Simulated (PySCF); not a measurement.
Level of theory: PySCF with PBE-D3(BJ)/def2-TZVP // PBE0-D3(BJ)/def2-SVP. All species are isolated molecules in the gas phase. One relaxed conformer stands for a flexible species; it need not be the lowest. Delta-SCF ions had no search for a lower state. Excitations are Tamm–Dancoff values on a coarser integration grid. The basis has no diffuse functions, so Rydberg states are missing or too high.

Reference species (SMILES): `Bc1ccc2ccc(O)ccc1-2` (neutral, multiplicity 1).

```
Item                                           Value
-------------------------------------------  -------
brightest of the four lowest singlets (TDA)  3.83 eV
vertical ionisation energy (Delta-SCF)       7.65 eV
HOMO–LUMO gap                                2.50 eV
T1 excitation (TDA)                          2.28 eV
```

After one change: the brightest of the four lowest singlets (TDA) falls by 0.83 eV; the vertical ionisation energy (Delta-SCF) falls by 0.36 eV; the HOMO–LUMO gap falls by 0.74 eV; the T1 excitation (TDA) falls by 0.72 eV.

**Question.** What was changed between the two runs? The new species is one of these.
A) `Bc1cc(O)cc2cccc-2c1`
B) `Bc1ccc2cccc(O)cc1-2`
C) `Bc1c(O)cc2cccccc1-2`
D) `Bc1ccc2cccc-2cc1O`

**Answer.** A, `Bc1cc(O)cc2cccc-2c1`
